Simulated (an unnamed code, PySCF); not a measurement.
CH5BCl2O, neutral, multiplicity 1. Atoms are numbered in the order given.

```xyz
10

B     -0.0857     0.3214     0.0000
Cl    -0.2414    -0.6874     1.5444
Cl    -0.2414    -0.6874    -1.5444
C     -0.8179     1.7163     0.0000
H     -0.5674     2.3090    -0.8946
H     -0.5674     2.3090     0.8946
H     -1.9089     1.5615     0.0000
O      1.5934     0.6252     0.0000
H      1.9204     0.1429    -0.7832
H      1.9204     0.1429     0.7832
```
Charge 0, spin multiplicity 1.

Coordinates come from a B3LYP-D3(BJ)/def2-SVP optimisation. The structure was generated by enumeration; whether it is a known compound was not checked.

Vertical ionisation energy (IE) and electron affinity (EA) in eV. Rows of orbital energies are one-electron estimates. Where ΔSCF, EOM or ADC give a negative EA the extra electron is unbound and the value depends on the basis.

```csv
level,IE,EA
"−ε(HOMO), −ε(LUMO), r2SCAN/def2-TZVP (PySCF)",?,?
"−ε(HOMO), −ε(LUMO), PBE/def2-TZVP (PySCF)",6.93,1.07
"ΔSCF, PBE0/def2-SVPD (unnamed code), final states of multiplicity 2 and 2",10.59,-0.52
"ΔSCF, PBE/def2-SVPD (unnamed code), final states of multiplicity 2 and 2",10.13,-0.38
```

Question: Complete the blanks. (Estimate from the structure and the level; the computed values follow.)

Answer: 
- −ε(HOMO), −ε(LUMO), r2SCAN/def2-TZVP (PySCF), IE: 7.27
- −ε(HOMO), −ε(LUMO), r2SCAN/def2-TZVP (PySCF), EA: 0.44

Question: What vertical singlet–triplet gap does ΔSCF give with PBE0/def2-SVPD (unnamed code) and with PBE/def2-SVPD (unnamed code)? (The exact figures need the calculation; the answer reports its results.)

Answer: 7.04 and 6.39 eV (triplet above singlet where positive).
